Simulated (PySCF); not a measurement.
[Yb(C4H4)2]− at several levels of theory

Computed with PySCF 2.14.0 (density fitting, no spin-orbit coupling) at the geometry relaxed with BP86:

```xyz
17
[Yb(C4H4)2]− (singlet in the valence; each metal's 4f electrons, 13 of them, lie in its core potential, out of spins and levels)
Yb   -0.5659   -0.0338   -0.0067
C     0.9705    0.2913    2.0344
C    -0.2516    1.0174    2.2905
C    -1.0201   -0.2497    2.3801
C     0.2600   -0.9908    2.1034
H     1.9898    0.5857    1.7248
H    -0.5209    2.0880    2.3385
H    -1.8528   -0.5272    3.0493
H     0.5887   -2.0063    2.3775
C     1.0140   -0.2804   -2.0222
C    -0.2000   -1.0049   -2.3259
C    -0.9709    0.2624   -2.3955
C     0.2975    0.9984   -2.0681
H     2.0280   -0.5786   -1.6999
H    -0.4611   -2.0728   -2.4333
H    -1.7950    0.5564   -3.0682
H     0.6245    2.0289   -2.2788
```

| level | basis | state | HOMO (eV) | gap (eV) | charge on Yb1 (e) | population of f-type functions on Yb1 (polarisation alone where 4f lies in the core) | dipole about the centre of mass (D) | largest force component (eV/Å) |
| --- | --- | --- | --- | --- | --- | --- | --- | --- |
| BP86 | Yb lcecp-1-SVP with ECP59, C def2-SVP, H def2-SVP | singlet | 0.52 | 1.47 | 0.33 | 0.03 | 2.56 | 0.02 |
| wB97X | the same | singlet | -2.48 | 6.74 | 0.57 | 0.03 | 2.51 | 0.68 |
| B3LYP | the same | singlet | -0.10 | 2.59 | 0.39 | 0.03 | 2.46 | 0.30 |
| HF | the same | singlet | -2.27 | 7.26 | 0.98 | 0.03 | 2.28 | 0.86 |
| BP86 | Yb lcecp-1-TZVP with ECP59, C def2-TZVP, H def2-TZVP | singlet | 0.34 | 1.49 | 0.97 | 0.03 | 2.79 | 0.34 |

In the lcecp rows the 4f levels are missing from HOMO and gap, and the state counts the valence alone.

Charges are Mulliken's, which hang on the basis. The relaxation used the grid (50, 194), these runs (75, 302) or, all-electron (x2c bases, spin-free X2C Hamiltonian), (99, 590).

What does M06-L with Yb lcecp-1-SVP with ECP59, C def2-SVP, H def2-SVP give here?

state singlet, HOMO (eV) 0.50, gap (eV) 2.30, charge on Yb1 (e) 0.78, population of f-type functions on Yb1 (polarisation alone where 4f lies in the core) 0.03, dipole about the centre of mass (D) 2.93, largest force component (eV/Å) 0.56. Time: 19 s on 4 threads of Arm Neoverse V2, with other jobs on the host, from an already converged density.

In the first row's basis the gap widens with exact exchange: 1.5 to 2.3 eV for BP86, M06-L (none); 2.6 eV for B3LYP (a fixed share); 6.7 to 7.3 eV for wB97X, Hartree–Fock (rising or full at long range).

No frequency check is given that shows the relaxed geometry to be a minimum, and it was reached by following one of several unstable modes of a saddle point. An lcecp potential fixes the number of 4f electrons, so in runs with it no electron can move into or out of that shell.

The highest filled level of some runs lies above zero, as often for anions with such functionals and bases.
